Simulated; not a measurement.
trans-Fe(SiCl3)2(CO)4 (FeSi2C4Cl6O4), relaxed as a singlet with RKS PBE-D4/def2-SVP, starting from the GFN2-xTB geometry. Force threshold 0.03 eV/Å.

Another isomer (singlet) lies 0.14 eV lower at PBE-D4/def2-SVP; other spin states weren't run for this one.

Start:

```xyz
17

C    -0.7617   -0.0269   -1.6072
C     0.7644    0.0372    1.6211
C    -1.4005    0.8904    0.6617
C     1.4115   -0.8925   -0.6303
Cl   -0.1559    3.6532   -0.5521
Cl    2.6625    2.5076    0.6099
Cl    1.8346    1.9496   -2.4891
Cl   -2.6356   -2.5015   -0.6747
Cl    0.1516   -3.6589    0.5504
Cl   -1.8890   -1.9722    2.4504
Fe    0.0021    0.0001    0.0073
O    -1.2497   -0.0440   -2.6290
O     1.2495    0.0671    2.6445
O    -2.2897    1.4506    1.0840
O     2.3101   -1.4544   -1.0300
Si    1.0631    1.9978   -0.5780
Si   -1.0673   -2.0032    0.5610
```

```tsv
step	energy (eV)	largest force component (eV/Å)	SCF passes
1	-137527.8614	2.350	43
2	-137528.0123	0.189	23
3	-137528.0344	0.183	22
4	-137528.0358	0.042	23
5	-137528.0361	0.013	24
```

Force components are those of the run's own axes.

End:

```xyz
17

C    -0.7596   -0.0053   -1.6331
C     0.7586    0.0128    1.6386
C    -1.4278    0.8821    0.6623
C     1.4303   -0.8835   -0.6497
Cl   -0.1956    3.6585   -0.5538
Cl    2.6827    2.4720    0.6440
Cl    1.8365    1.9051   -2.5226
Cl   -2.6592   -2.4818   -0.6808
Cl    0.2008   -3.6576    0.5672
Cl   -1.8704   -1.9129    2.5011
Fe    0.0002    0.0003    0.0027
O    -1.2475   -0.0066   -2.6761
O     1.2436    0.0219    2.6830
O    -2.3398    1.4427    1.0867
O     2.3476   -1.4446   -1.0620
Si    1.0627    1.9936   -0.5818
Si   -1.0631   -1.9967    0.5743
```

By distances, no bond broke or formed. The bond that changes most is Cl9–Si17, from 2.06 to 2.09 Å (atoms count from 1).

No frequencies were taken in this run, so the end may be a saddle point.

Run time 15 s (2 threads of AMD EPYC 7R13 on a shared host and a share (18 GiB) of an NVIDIA H100 80GB HBM3), peak host memory 0.93 GiB.
